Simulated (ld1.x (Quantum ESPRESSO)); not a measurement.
**Fm PAW: all-electron and pseudo phase curves**

```json
{
  "Element": "Fm",
  "Generator": "ld1.x (Quantum ESPRESSO) 7.5",
  "Type": "PAW",
  "Functional": "PBE",
  "Relativity": "scalar-relativistic",
  "Frozen core": "[Xe] 4f14 5d10",
  "Valence charge": "22",
  "Reference configuration": "5f12 6s2 6p6 6d0 7s1.75 7p0.25",
  "Partial waves": "6s (bound): rcut 2.35, rcutus 2.65 bohr; 7s (bound): rcut 2.35, rcutus 2.65 bohr; 6p (bound): rcut 2.50, rcutus 3.30 bohr; 7p (bound): rcut 2.50, rcutus 3.30 bohr; 6d (bound, empty): rcut 2.90, rcutus 3.55 bohr; 6d channel at 0.65 Ry: rcut 2.90, rcutus 3.55 bohr; 5f (bound): rcut 0.85, rcutus 1.05 bohr; 5f channel at 1.4 Ry: rcut 0.85, rcutus 1.05 bohr",
  "Local potential": "all-electron potential smoothed inside 1.00 bohr (lloc = -2)",
  "Core correction": "a·sin(br)/r model core, default radius (core density twice the valence density)",
  "Augmentation charge": "BESSEL, radius 0.75 bohr"
}
```

The phase is arctan(r·u′/u) with u = r·R(r), unwrapped; energies in Ry, scanned from -6 to 5 Ry. A pole is an energy at which the radial function vanishes at the test radius. The pseudo phase is shifted by a multiple of π to meet the all-electron one at the reference energy, and phase errors are pseudo minus all-electron; the curves can meet again beyond the range given. Levels narrower than the energy grid can be missing from the lists of poles.

Task: For each channel, where are the poles, and over which energies does the pseudopotential scatter like the atom?

Result:

```
channel  radius (bohr)  reference energy (Ry)  poles, all-electron  poles, pseudo  unbroken range about the reference energy with phases within 0.05 rad  phase error 1 Ry above the reference energy (rad)
      s           3.86                  -0.32    -4.45, 0.42, 4.47    -4.45, 0.45                                                              below 1.4                                             +0.010
      p           3.86                  -0.08          -1.85, 1.52    -1.85, 3.85                                                              below 0.0                                             +0.532
      d           3.86                  -0.06           0.31, 3.27           0.30                                                              below 1.0                                             +0.026
      f           3.86                  -0.40          -0.39, 2.21    -0.39, 2.21                                                        the whole range                                             +0.000
```

The ghost test of this file was not conclusive. Its overlap operator is not positive definite in a basis up to 400 Ry (lowest eigenvalue s -0.11, p -1.28, d -0.02), so the file is unfit for use: the generalised eigenproblem breaks down once the basis is large enough, and its test numbers describe a broken file.

Phases in the p channel:

| E (Ry) | all-electron | pseudo |
| --- | --- | --- |
| -6.00 | 1.462 | 1.462 |
| -5.74 | 1.459 | 1.460 |
| -5.48 | 1.456 | 1.457 |
| -5.22 | 1.453 | 1.454 |
| -4.96 | 1.450 | 1.451 |
| -4.70 | 1.446 | 1.447 |
| -4.44 | 1.442 | 1.444 |
| -4.18 | 1.438 | 1.439 |
| -3.92 | 1.433 | 1.435 |
| -3.66 | 1.428 | 1.429 |
| -3.40 | 1.421 | 1.424 |
| -3.14 | 1.414 | 1.417 |
| -2.88 | 1.405 | 1.409 |
| -2.62 | 1.395 | 1.399 |
| -2.36 | 1.380 | 1.386 |
| -2.10 | 1.351 | 1.360 |
| -1.84 | -1.624 | -1.620 |
| -1.58 | -1.770 | -1.758 |
| -1.32 | -1.804 | -1.787 |
| -1.06 | -1.840 | -1.816 |
| -0.80 | -1.890 | -1.858 |
| -0.54 | -1.969 | -1.931 |
| -0.28 | -2.120 | -2.095 |
| -0.02 | -2.502 | -2.494 |
| 0.24 | -3.503 | -3.074 |
| 0.50 | -4.230 | -3.510 |
| 0.76 | -4.482 | -3.855 |
| 1.02 | -4.598 | -4.119 |
| 1.28 | -4.667 | -4.297 |
| 1.54 | -4.716 | -4.414 |
| 1.80 | -4.757 | -4.492 |
| 2.06 | -4.796 | -4.547 |
| 2.32 | -4.839 | -4.588 |
| 2.58 | -4.893 | -4.620 |
| 2.84 | -4.974 | -4.645 |
| 3.10 | -5.128 | -4.666 |
| 3.36 | -5.550 | -4.684 |
| 3.62 | -6.720 | -4.700 |
| 3.88 | -7.374 | -4.714 |
| 4.14 | -7.580 | -4.728 |
| 4.40 | -7.674 | -4.741 |
| 4.66 | -7.729 | -4.755 |
| 4.92 | -7.766 | -4.769 |

Timing: the calculation behind this took 4.2 s (wall time) on one thread (processor not recorded).
